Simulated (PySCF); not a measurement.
The aim was a calculation of C$_{2}$H$_{7}$Al, charge +1, doublet, at a GFN2-xTB geometry (such geometries of metal compounds can be far from the true shape) (a state made from the parent by changing its charge; the spin is typed, not shown lowest) with CCSD/6-31G run with PySCF.

Input for PySCF:
```python
from pyscf import gto, scf, cc

mol = gto.M(
    atom='''
Al    0.21245422   -0.05862416   -0.17834376
C    -0.47701543   -1.82207545    0.47936475
H     0.14271414   -2.58097180   -0.02812227
H    -1.53135447   -1.97330328    0.21413471
H    -0.36344163   -1.92419206    1.56641333
C     0.05422794    1.93877437   -0.12417154
H     0.87129886    2.30998632   -0.76612119
H     0.17831252    2.33333941    0.89258143
H    -0.90900968    2.27988746   -0.52519064
H     1.38630040   -0.38282564   -1.16638584
''',
    basis='6-31g',
    charge=1,
    spin=1,
    verbose=4,
)

mf = scf.UHF(mol)
mf.max_cycle = 2
mf.kernel()

mycc = cc.CCSD(mf)
mycc.kernel()
print('E(CCSD) = %.10f' % mycc.e_tot)
```

The log (banner, timings and long lists left out):

```
direct_scf = True
direct_scf_tol = 1e-13
number electrons alpha = 16  beta = 15
Set gradient conv threshold to 3.16228e-05
init E= -321.522926823636

cycle= 1 E= -321.254815940635  delta_E= 0.268  |g|= 0.205  |ddm|= 1.63
cycle= 2 E= -321.302966564443  delta_E= -0.0482  |g|= 0.0675  |ddm|= 0.43
SCF not converged.
SCF energy = -321.302966564443 after 2 cycles  <S^2> = 0.75829096  2S+1 = 2.0082738

******** <class 'pyscf.cc.uccsd.UCCSD'> ********
CC2 = 0
CCSD nocc = (np.int64(16), np.int64(15)), nmo = (45, 45)
max_cycle = 50
direct = 0
conv_tol = 1e-07
conv_tol_normt = 1e-06
diis_space = 6
diis_start_cycle = 0
diis_start_energy_diff = 1e+09
Init t2, MP2 energy = -0.23468583597556
Init E_corr(UCCSD) = -0.239170463527232
cycle = 1  E_corr(UCCSD) = -0.257861169747652  dE = -0.0186907062  norm(t1,t2) = 0.0764873
cycle = 2  E_corr(UCCSD) = -0.267412054236026  dE = -0.00955088449  norm(t1,t2) = 0.0298586
cycle = 3  E_corr(UCCSD) = -0.271458096922022  dE = -0.00404604269  norm(t1,t2) = 0.014431
cycle = 4  E_corr(UCCSD) = -0.272586884735946  dE = -0.00112878781  norm(t1,t2) = 0.00496268
cycle = 5  E_corr(UCCSD) = -0.272412085259588  dE = 0.000174799476  norm(t1,t2) = 0.00177067
cycle = 6  E_corr(UCCSD) = -0.272384049489985  dE = 2.80357696e-05  norm(t1,t2) = 0.000479069
cycle = 7  E_corr(UCCSD) = -0.272394046498396  dE = -9.99700841e-06  norm(t1,t2) = 0.000224825
cycle = 8  E_corr(UCCSD) = -0.272394371948053  dE = -3.25449658e-07  norm(t1,t2) = 0.000104296
cycle = 9  E_corr(UCCSD) = -0.272393796947946  dE = 5.75000107e-07  norm(t1,t2) = 7.2129e-05
cycle = 10  E_corr(UCCSD) = -0.272393941681969  dE = -1.44734022e-07  norm(t1,t2) = 5.67149e-05
cycle = 11  E_corr(UCCSD) = -0.272393892205709  dE = 4.94762596e-08  norm(t1,t2) = 5.02645e-05
cycle = 12  E_corr(UCCSD) = -0.272393558814563  dE = 3.33391146e-07  norm(t1,t2) = 4.38364e-05
cycle = 13  E_corr(UCCSD) = -0.272393344463738  dE = 2.14350825e-07  norm(t1,t2) = 3.21703e-05
cycle = 14  E_corr(UCCSD) = -0.272393305783987  dE = 3.86797514e-08  norm(t1,t2) = 1.69923e-05
cycle = 15  E_corr(UCCSD) = -0.272393505789943  dE = -2.00005956e-07  norm(t1,t2) = 8.1616e-06
cycle = 16  E_corr(UCCSD) = -0.272393547257361  dE = -4.14674182e-08  norm(t1,t2) = 3.60505e-06
cycle = 17  E_corr(UCCSD) = -0.272393534003246  dE = 1.32541151e-08  norm(t1,t2) = 1.80851e-06
cycle = 18  E_corr(UCCSD) = -0.272393512869798  dE = 2.11334474e-08  norm(t1,t2) = 1.00129e-06
cycle = 19  E_corr(UCCSD) = -0.272393503102856  dE = 9.7669422e-09  norm(t1,t2) = 5.51567e-07
UCCSD converged
E(UCCSD) = -321.5753600675457  E_corr = -0.272393503102856
E(CCSD) = -321.5753600675
```

Task: Why isn't this the intended calculation, and what should change?

Result: max_cycle is too small for the SCF. The run doesn't converge: `SCF not converged.`. Mend: leave the default of 50.
```diff
 mf = scf.UHF(mol)
-mf.max_cycle = 2
 mf.kernel()
```
The mended run converges to -321.57569 Eh.
